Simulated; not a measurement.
Cost and result up the ladder for SiH2(NHEt)2 (C₄H₁₄N₂Si) (21 atoms). Charge 0, multiplicity 1. Geometry: PBE-D4/def2-SVP.

```xyz
21

C     1.1591   -2.4862    0.4444
C     1.5294   -3.3260   -0.7831
C    -0.6461    2.6986   -0.1059
C    -1.9996    3.1318    0.4680
N     1.0952   -1.0533    0.2031
N    -0.1197    1.4608    0.4477
Si   -0.3251   -0.1367   -0.2113
H    -1.4457   -1.0098    0.3153
H    -0.6181    0.1442   -1.6709
H     2.0019   -0.6311   -0.0188
H     1.8828   -2.6984    1.2662
H     0.1672   -2.8119    0.8277
H     0.7826   -3.1951   -1.5936
H     1.5835   -4.4066   -0.5333
H     2.5187   -3.0254   -1.1889
H     0.1348    1.5267    1.4378
H     0.0937    3.5209    0.0381
H    -0.7377    2.5681   -1.2065
H    -2.7777    2.3653    0.2714
H    -2.3391    4.0915    0.0244
H    -1.9403    3.2729    1.5681
```

The program on 4 threads of Arm Neoverse V1 on a shared host. Times are rough, and most runs start from the orbitals of an earlier one. ωB97M-V/def2-TZVP serves as the yardstick here, not as an exact answer. Differences are given only for rows in sets of like size (and for xTB, whose basis is part of the method), since another set adds its own error. Binding counts from free atoms at the same level (C triplet, N quartet, Si triplet, H doublet; other spins of the atoms weren't run), without zero-point energy or a counterpoise term.

LC-ωPBE has ω = 0.4 bohr⁻¹. Correlated methods freeze 11 core orbitals. Another isomer (singlet) lies 0.84 eV lower at PBE0-D4/def2-TZVP; other spin states weren't run for this one.

Correlated methods converge slowly with the basis.

```json
{"level": "HF/STO-3G", "functions": "53", "wall time": "0.25 s", "binding energy per atom (eV)": "3.45", "difference from ωB97M-V/def2-TZVP (eV)": "–"}
{"level": "PBE-D4/def2-SVP", "functions": "172", "wall time": "2.3 s", "binding energy per atom (eV)": "3.95", "difference from ωB97M-V/def2-TZVP (eV)": "–"}
{"level": "LDA (SPW92)/def2-TZVP", "functions": "307", "wall time": "2.5 s", "binding energy per atom (eV)": "4.39", "difference from ωB97M-V/def2-TZVP (eV)": "0.51"}
{"level": "PBE0-D4/def2-SVP", "functions": "172", "wall time": "3.3 s", "binding energy per atom (eV)": "3.90", "difference from ωB97M-V/def2-TZVP (eV)": "–"}
{"level": "LC-ωPBE/def2-TZVP", "functions": "307", "wall time": "5.5 s", "binding energy per atom (eV)": "3.86", "difference from ωB97M-V/def2-TZVP (eV)": "-0.02"}
{"level": "PBE-D4/def2-TZVP (with forces)", "functions": "307", "wall time": "5.5 s", "binding energy per atom (eV)": "3.93", "difference from ωB97M-V/def2-TZVP (eV)": "0.05"}
{"level": "PBE0-D4/def2-TZVP", "functions": "307", "wall time": "8 s", "binding energy per atom (eV)": "3.88", "difference from ωB97M-V/def2-TZVP (eV)": "0.00"}
{"level": "r2SCAN-D4/def2-TZVP", "functions": "307", "wall time": "8 s", "binding energy per atom (eV)": "3.86", "difference from ωB97M-V/def2-TZVP (eV)": "-0.02"}
{"level": "MP2/def2-TZVP", "functions": "307", "wall time": "8 s", "binding energy per atom (eV)": "3.75", "difference from ωB97M-V/def2-TZVP (eV)": "-0.13"}
{"level": "ωB97M-V/def2-TZVP", "functions": "307", "wall time": "20 s", "binding energy per atom (eV)": "3.88", "difference from ωB97M-V/def2-TZVP (eV)": "0.00"}
```
